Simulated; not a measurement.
Consider the redistribution: `F[Si]1(F)BC1` + `[F][Hf]([F])([Br])[Br]` → `F[Si]1(Br)BC1` + `[F][Hf]([F])([F])[Br]`.

Calculated with an electronic-structure code (gas phase, PBE0-D4/def2-TZVP geometries, no zero-point term in ΔE). CCSD(T)/CBS adds triple-zeta CCSD(T) − MP2 to the extrapolated MP2 energy (def2 sets, frozen cores). Functionals use def2-TZVPP. Elements past krypton have def2 core potentials. For Br, Hf outer-core shells are correlated without core-valence functions, which leaves a few kJ/mol of doubt a bond. Scalar relativity is left out up to krypton.

`F[Si]1(F)BC1`:

Cartesian coordinates in Å:
```
F 0.856 2.034 0.303
Si 0.928 0.495 -0.076
F 1.850 0.465 -1.363
B 0.072 -0.961 0.718
C -0.963 -0.176 -0.009
H 0.210 -2.134 0.820
H -1.812 -0.623 -0.523
H -1.142 0.901 0.130
```

`[F][Hf]([F])([Br])[Br]`:

Cartesian coordinates in Å:
```
F 0.417 0.924 1.673
Hf 0.006 0.118 0.021
F -0.285 1.485 -1.240
Br 1.923 -1.286 -0.711
Br -2.061 -1.242 0.257
```

`F[Si]1(Br)BC1`:

Cartesian coordinates in Å:
```
F 0.741 -2.026 -0.514
Si -0.199 -0.749 -0.660
Br -2.233 -1.555 -0.877
B 0.297 1.060 -0.571
C 0.394 0.499 0.804
H -0.104 2.106 -0.958
H 0.992 -0.381 1.076
H 0.111 1.047 1.701
```

`[F][Hf]([F])([F])[Br]`:

Z-matrix (Å, degrees):
```
Hf
F 1 1.890
F 1 1.890 2 108.7
Br 1 2.496 2 110.3 3 121.0
F 1 1.890 2 108.7 3 -118.1
```

```
        level  ΔE (kJ/mol)
       r2SCAN         20.9
         PBE0         19.6
HF/def2-TZVPP         40.4
 HF/CBS(def2)         41.1
```

Problem. What does CCSD(T)/CBS give? (Best estimate.)

Solution. The program gave: +28.1 kJ/mol. The listed levels differ from it by -7.2, -8.5, 12.3, 13.0 kJ/mol.

Largest T1 diagnostic among the species: 0.014.

From PBE to PBE0 (25 % exact exchange), in def2-TZVPP and without D4, ΔE moves by +8.1 kJ/mol. In def2-TZVPP, CCSD(T) changes the Hartree–Fock value by −10.3 kJ/mol (the triples alone add −1.8 kJ/mol) and MP2 changes it by −10.3 kJ/mol.

CCSD(T)/CBS has its own doubt, a few kJ/mol and more with outer-core shells, so smaller differences from it don't rank the levels.

Wall times of runs on species here (5 to 8 atoms): PBE0-D4/def2-TZVPP single point (4 runs), 1.9 to 4.4 s each; PBE0-D4/def2-TZVP relaxation (4 runs), 18 to 41 s each; PBE0-D4/def2-TZVP vibrational analysis (3 runs), 50 s to 1.9 min each; CCSD(T)/def2-TZVPP single point (4 runs), 36 s to 2.4 min each. They ran on 2 to 4 threads of Arm Neoverse V1 or Intel Xeon 6975P-C. The hosts were shared, and the program was a development build.
